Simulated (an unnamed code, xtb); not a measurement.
One start, two levels: H8O3Si3 (intended: SMILES O[SiH2]O[SiH2]O[SiH3]), H14 moved onto O1.

```xyz
14

O     -1.7865     1.5637    -1.2934
Si    -0.0761     1.5616    -1.4496
O      0.5236    -0.0497    -1.3529
Si     0.3380    -0.5371     0.2872
O      0.9046    -2.1525     0.4561
Si     0.6827    -2.5599     2.1127
H     -2.1043     0.9701    -2.0196
H      0.5225     2.4132    -0.4080
H      0.2841     2.1245    -2.7592
H     -1.0853    -0.4724     0.6639
H      1.1244     0.3545     1.1580
H      1.4675    -1.6576     2.9711
H      1.1486    -3.9366     2.3344
H     -1.9437     2.3785    -0.7003
```
Charge 0, spin multiplicity 1.

With GFN2-xTB in xtb 6.7.1 the first stationary point (very flat minimum (lowest mode 5 cm⁻¹; its symmetry is not resolved)) lies 187.1 kcal/mol below the start; the intended bonds are there; point group C1.

**Question.** What does PBE0/def2-TZVP, restricted as run in the unnamed code give from the same start?

**Answer.** A different structure: the first stationary point (very flat minimum (lowest mode 16 cm⁻¹; its symmetry is not resolved)) lies 115.2 kcal/mol below the start; it ends as a complex of H6O3Si3 + H2 (closest contact H7···H14 2.2 Å), SMILES O[SiH2]O[Si@@H]1O[SiH2]1.[H][H]; point group C1.
Bond lengths (Å): O1–Si2 1.633, O1–H14 0.959, Si2–O3 1.637, Si2–H8 1.486, Si2–H9 1.475, O3–Si4 1.617, Si4–O5 1.672, Si4–Si6 2.190, Si4–H11 1.482, O5–Si6 1.709, Si6–H12 1.485, Si6–H13 1.484, H7–H10 0.748; angles (°): Si2–O1–H14 119.0, O1–Si2–O3 111.4, O1–Si2–H8 110.9, O1–Si2–H9 105.8, O3–Si2–H8 107.6, O3–Si2–H9 108.6, H8–Si2–H9 112.6, Si2–O3–Si4 152.2, O3–Si4–O5 115.5, O3–Si4–Si6 124.4, O3–Si4–H11 108.6, O5–Si4–Si6 50.4, O5–Si4–H11 113.7, Si6–Si4–H11 126.5 (the first ones only); closest contact between the pieces: H7···H14 2.20. PBE0: Another start of this set ends 53.8 kcal/mol lower at this level (the intended structure, SMILES O[SiH2]O[SiH2]O[SiH3]; C1).
PBE0: Distances between the pieces and their soft modes are only loosely converged. Bonds are judged by distance (1.2 times the sum of covalent radii, 1.32 for bridging hydrogen, 1.5 where pieces are held stiffly; atoms across a flat four-ring of two O, N, S or halogen bridges, and doubly bridged s-block atoms, are not joined).
